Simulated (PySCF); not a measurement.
Ranking problems on computed properties.

Species are written as SMILES; each is one conformer at its optimised geometry, gas phase, non-relativistic unless stated. Electronic properties by PySCF.

The conformers computed, where there is a choice (atom-mapped SMILES and torsion angles):
- `[O:1]=[C:2]([F:3])[c:4]1[cH:5][cH:6][c:7]([SiH3:8])[o:9]1`: O1–C2–C4–C5 180°
- `[CH3:1][O:2][CH2:3][CH2:4][P:5]([CH3:6])[CH3:7]`: C1–O2–C3–C4 172°, O2–C3–C4–P5 -41°, C3–C4–P5–C6 97°
- `[CH3:1][NH:2][C:3](=[O:4])[C:5]#[C:6][CH:7]=[O:8]`: C1–N2–C3–O4 0°
- `[CH3:1][CH2:2][n:3]1[cH:4][c:5]([Cl:6])[n:7][n:8]1`: C1–C2–N3–C4 -76°
- `[CH3:1][O:2][c:3]1[cH:4][p:5][cH:6][p:7][cH:8]1`: C1–O2–C3–C4 -1°
- `[SiH3:1][S:2][c:3]1[cH:4][cH:5][s:6][cH:7]1`: Si1–S2–C3–C4 -177°
- `[CH3:1][O:2][C@@H:3]([CH3:4])[C:5]#[N:6]`: C1–O2–C3–C4 174°
- `[CH2:1]=[CH:2][C:3](=[O:4])[NH:5][CH3:6]`: C1–C2–C3–O4 0°, C2–C3–N5–C6 180°
- `[CH3:1][O:2][CH2:3][CH2:4][C:5]#[N:6]`: C1–O2–C3–C4 180°, O2–C3–C4–C5 180°
- `[CH3:1][CH2:2][n:3]1[n:4][cH:5][c:6]([Cl:7])[n:8]1`: C1–C2–N3–N4 93°

The conformers of `C=C1CCC(=S)CS1` and `O=C1CCCN1` aren't listed.

Task: Rank by lowest singlet excitation, highest first (TDDFT PBE0/def2-SVPD at GFN2-xTB geometries).
A. `N(C(=O)C#CC=O)C`
B. `C=C1CCC(=S)CS1`
C. `O=C(F)c1ccc([SiH3])o1`
D. `COCCP(C)C`
E. `CCn1cc(Cl)nn1`

Result: D (6.06 eV), E (5.76 eV), C (5.01 eV), A (3.68 eV), B (2.43 eV).

Task: By how much do the two ends of that ranking differ?

Result: By 3.63 eV, between `COCCP(C)C` and `C=C1CCC(=S)CS1`.

Task: Rank by smallest rotational constant, highest first (GFN2-xTB).
A. `CO[C@@H](C)C#N`
B. `COCCP(C)C`
C. `O=C(F)C1=CC=C([SiH3])O1`
D. `c1(S[SiH3])cscc1`
E. `COC1=CP=CP=C1`
F. `CCN1C=C(Cl)N=N1`

Result: A (2.055 GHz), B (1.077 GHz), F (0.833 GHz), E (0.778 GHz), D (0.705 GHz), C (0.623 GHz).

Task: Give the two extremes of that set in cm⁻¹.

Result: `O=C(F)c1ccc([SiH3])o1`: 0.0208 cm⁻¹; `CO[C@@H](C)C#N`: 0.0685 cm⁻¹.

Task: Rank by electronic spatial extent ⟨r²⟩ about the centre of nuclear charge, highest first (CAM-B3LYP/def2-SVPD at GFN2-xTB geometries).
A. `C=CC(=O)NC`
B. `COc1cpcpc1`
C. `CO[C@@H](C)C#N`
D. `[SiH3]SC1=CSC=C1`
E. `C#CC#CCC`
F. `COCCC#N`

Result: D (1530 bohr²), B (1395 bohr²), E (886 bohr²), F (835 bohr²), A (661 bohr²), C (614 bohr²).

Task: Rank by HOMO–LUMO gap, highest first (PBE0/def2-SVPD at GFN2-xTB geometries).
A. `O=C(F)C1=CC=C([SiH3])O1`
B. `C(CP(C)C)OC`
C. `C=C1CCC(=S)CS1`
D. `O=C1CCCN1`

Result: D (7.67 eV), B (6.97 eV), A (5.45 eV), C (3.99 eV).

Task: Give the two extremes of that set in kcal/mol.

Result: `C=C1CCC(=S)CS1`: 92 kcal/mol; `O=C1CCCN1`: 177 kcal/mol.

Task: Rank by lowest triplet excitation (Tamm–Dancoff), lowest first (TDA PBE0/def2-SVPD at GFN2-xTB geometries).
A. `CCN1N=CC(Cl)=N1`
B. `n1n(CC)cc(n1)Cl`
C. `COCCP(C)C`
D. `CNC(=O)C#CC=O`
E. `O=C(F)c1ccc([SiH3])o1`
F. `C=C1CCC(=S)CS1`

Result: F (1.96 eV), D (3.07 eV), E (3.18 eV), B (4.47 eV), A (4.66 eV), C (5.23 eV).

Task: Rank by HOMO energy, highest first (PBE0/def2-SVPD at GFN2-xTB geometries).
A. `CNC(=O)C#CC=O`
B. `CCn1cc(Cl)nn1`
C. `C1(=O)CCCN1`
D. `C(P(C)C)COC`

Result: D (-6.18 eV), C (-7.17 eV), B (-7.37 eV), A (-8.11 eV).

Wall-clock times: TDDFT CAM-B3LYP/def2-SVPD (6 runs, 12 to 14 atoms), 18 s to 2 min each; TDDFT PBE0/def2-SVPD (7 runs, 13 to 20 atoms), 18 s to 2 min each. They ran on one thread of various Arm Neoverse and Intel Xeon processors (where recorded). The times give a sense of scale, and aren't a controlled comparison. Some hosts were shared, so the times are rough.
